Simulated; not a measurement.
Np IV, configuration [Rn] 5f4. Method: Dirac Kohn-Sham, PBE, spin-unpolarised, spherical densities, point nucleus; open shells fill j = l - 1/2 first; computed with a radial shooting solver on a logarithmic mesh with Libxc functionals.

Unscreened Slater integrals over Kohn-Sham orbitals (hartree). Large and small components are both included. Empty in this configuration: 5f7/2.

integral           value
F0(5f5/2,5f5/2)  0.68026
F2(5f5/2,5f5/2)  0.33536
F4(5f5/2,5f5/2)  0.21735
F0(5f5/2,6p3/2)  0.55439
F2(5f5/2,6p3/2)  0.24966
G2(5f5/2,6p3/2)  0.16971
G4(5f5/2,6p3/2)  0.12478
F0(5f5/2,6p1/2)  0.60505
G2(5f5/2,6p1/2)  0.22105
F0(5f5/2,6s1/2)  0.64517
G3(5f5/2,6s1/2)  0.21239
F0(5f5/2,5f7/2)  0.67186
F2(5f5/2,5f7/2)  0.33084
F4(5f5/2,5f7/2)  0.21427
G2(5f5/2,5f7/2)  0.33048
G4(5f5/2,5f7/2)  0.21408
G6(5f5/2,5f7/2)  0.15646
F0(6p3/2,6p3/2)  0.49659
F2(6p3/2,6p3/2)  0.27284
F0(6p3/2,6p1/2)  0.52596
G2(6p3/2,6p1/2)  0.27218
F0(6p3/2,6s1/2)  0.54680
G1(6p3/2,6s1/2)  0.32435
F0(6p3/2,5f7/2)  0.55033
F2(6p3/2,5f7/2)  0.25100
G2(6p3/2,5f7/2)  0.17496
G4(6p3/2,5f7/2)  0.12797
F0(6p1/2,6p1/2)  0.56411
F0(6p1/2,6s1/2)  0.59209
G1(6p1/2,6s1/2)  0.40715
F0(6p1/2,5f7/2)  0.59968
G4(6p1/2,5f7/2)  0.16121
F0(6s1/2,6s1/2)  0.62613
F0(6s1/2,5f7/2)  0.63861
G3(6s1/2,5f7/2)  0.21403
F0(5f7/2,5f7/2)  0.66375
F2(5f7/2,5f7/2)  0.32669
F4(5f7/2,5f7/2)  0.21148
F6(5f7/2,5f7/2)  0.15451

Run time: the calculation behind this took 0.28 s of wall time on one thread (processor not recorded).
